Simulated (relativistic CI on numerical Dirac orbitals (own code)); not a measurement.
**Sensitivity of the levels of No84+ to α and to the nuclear radius**

Computed by Dirac-Coulomb-Breit CI, separate exchange-only KLI orbitals for each configuration, derivatives by finite differences, unscaled Slater integrals, QED left out (own radial code, finite nucleus).

Configuration list (outside the closed core [Ne]): 3s2 3p6, 3s2 3p5 3d, 3s 3p6 3d, 3p6 3d2, 3p5 3d3. Double excitations out of closed p, d and f shells are left out; levels of such configurations are missing from the list, as are those of other unlisted configurations, and high levels can miss mixing partners.

With x = (α/α₀)² − 1 an excitation energy changes as ω = ω₀ + qx; K = 2q/ω₀ is the relative enhancement. Terms are leading LS components, so labels can repeat. The field-shift factor is F = δν/δ⟨r²⟩ for the transition from the lowest level.

Lowest level 3s2 3p6 1S_0.

```csv
Level,ω₀ (cm⁻¹),q (cm⁻¹),K,F (GHz/fm²)
3s2 3p5 3d 3P°_0,2955786,349800,0.237,281
3s2 3p5 3d 3P°_1,3109873,357900,0.23,287
3s2 3p5 3d 3F°_3,3123695,323700,0.207,284
3s2 3p5 3d 3D°_2,3183806,342400,0.215,287
3s2 3p5 3d 3F°_4,5813401,3.223e+06,1.11,664
3s2 3p5 3d 1D°_2,5888340,3.241e+06,1.1,665
3s2 3p5 3d 3D°_3,6019743,3.244e+06,1.08,671
3s2 3p5 3d 1P°_1,6377617,3.278e+06,1.03,654
3s2 3p5 3d 3F°_2,17075114,2.207e+07,2.59,-19700
3s2 3p5 3d 3D°_1,17544472,2.221e+07,2.53,-19800
3s2 3p5 3d 3P°_2,19883597,2.502e+07,2.52,-19400
3s2 3p5 3d 3F°_3,19942107,2.502e+07,2.51,-19400
3s 3p6 3d 3D_1,20216355,2.315e+07,2.29,-127000
```

At this charge energies of transitions that change n are usually good to better than 1 %, and those within a shell (Δn = 0) to a few per cent.
